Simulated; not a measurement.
A set of 12 reactions (hydrogenolysis), with CCSD(T)/CBS values in kJ/mol:

```csv
reaction,ΔE
`C#[C][Al]([CH3])[NH]C` + H₂ → `C#[C][AlH][CH3]` + CH₃NH₂,81.8
`CC(=O)C(=N)Br` + H₂ → `N=C(Br)C=O` + CH₄,-35.6
`F[Si]1(S)C[SiH2]1` + H₂ → `S[SiH]1C[SiH2]1` + H–F,103.4
`CC[Si]N` + H₂ → `C[Si]N` + CH₄,-77.9
`[CH3][Mg][Cl]` + H₂ → `[MgH][Cl]` + CH₄,-30.9
`F[SiH2]O[SiH](F)F` + H₂ → `F[SiH2]O[SiH2]F` + H–F,141.8
`[NH2][GeH2][SiH2]F` + H₂ → `[NH2][GeH3]` + `F[SiH3]`,-15.3
`[NH2][Ge][F]` + H₂ → `[NH2][GeH]` + H–F,102.2
`CB(F)OC(C)=O` + H₂ → `CBOC(C)=O` + H–F,126.7
`[NH2][AlH][C](=O)O[SiH3]` + H₂ → `[NH2][AlH][CH]=O` + `O[SiH3]`,29.4
`C[SiH2]C(=N)N` + H₂ → `C[SiH2]C=N` + NH₃,-25.0
`CC(=O)OC1=CC(=O)OC1=O` + H₂ → `O=C1C=CC(=O)O1` + `CC(=O)O`,-102.9
```

Isolated molecules relaxed with PBE0-D4/def2-TZVP; ΔE leaves out vibrations. CBS: MP2 limit from def2 TZ/QZ plus the TZ coupled-cluster correction, frozen cores. This one scheme is used for every species. Functionals use def2-TZVPP. B3LYP here is the variant with VWN-RPA as its local correlation; programs differ in this. For Br, Ge, Mg outer-core shells are correlated without core-valence functions, which leaves a few kJ/mol of doubt a bond. Scalar relativity is left out up to krypton. One conformer a species, not always the lowest.

(1) Give the mean, mean absolute and largest difference (level minus CCSD(T)/CBS, kJ/mol) for: r2SCAN-D4, PBE0-D4, B3LYP-D4, ωB97X-V, B2PLYP, r2SCAN, PBE0, MP2/def2-TZVPP, CCSD/def2-TZVPP, CCSD(T)/def2-TZVPP, HF/def2-QZVPP, MP2/def2-QZVPP, MP2/CBS(def2), CCSD/CBS(def2). (An estimate is asked.)

The largest T1 diagnostic in the set is 0.017, for `O=C1C=CC(=O)O1` (customary mark 0.02).

CCSD(T)/CBS is a level of theory with its own doubt, and the functionals carry their triple-zeta basis error, so these figures describe this set and don't rank the functionals.

Results:

(1) The program gave:
```tsv
level	mean	mean absolute	largest
r2SCAN-D4	8.2	9.5	18.8
PBE0-D4	0.6	5.2	13.6
B3LYP-D4	3.5	6.0	12.0
ωB97X-V	1.7	5.3	-12.0
B2PLYP	-0.9	5.2	8.3
r2SCAN	6.8	8.5	17.2
PBE0	-3.6	5.4	-11.9
MP2/def2-TZVPP	3.5	4.0	8.0
CCSD/def2-TZVPP	-5.1	5.3	-10.9
CCSD(T)/def2-TZVPP	-0.9	2.3	-6.5
HF/def2-QZVPP	-15.4	16.8	-33.0
MP2/def2-QZVPP	4.2	4.3	8.2
MP2/CBS(def2)	4.4	4.4	8.6
CCSD/CBS(def2)	-4.2	4.2	-7.8
```

Wall times of runs on species here (2 to 15 atoms): PBE0-D4/def2-TZVPP single point (32 runs), 0.05 to 6 s each on 2 to 4 threads, plus one NVIDIA H100 GPU for 2 of the runs; wB97X-V/def2-TZVPP single point (32 runs), 0.15 to 13 s each on 2 to 4 threads, plus one NVIDIA H100 GPU for 2 of the runs; MP2/def2-QZVPP single point (23 runs), 3.6 to 45 s each on 2 to 4 threads, plus one NVIDIA H100 GPU for 2 of the runs; PBE0-D4/def2-TZVP vibrational analysis (26 runs), 0.15 s to 5.8 min each on 2 to 4 threads, plus one NVIDIA H100 GPU for one of the runs. They ran on various AMD EPYC, Arm Neoverse and Intel Xeon processors (where recorded). Some hosts and some GPUs were shared, and the program was a development build.
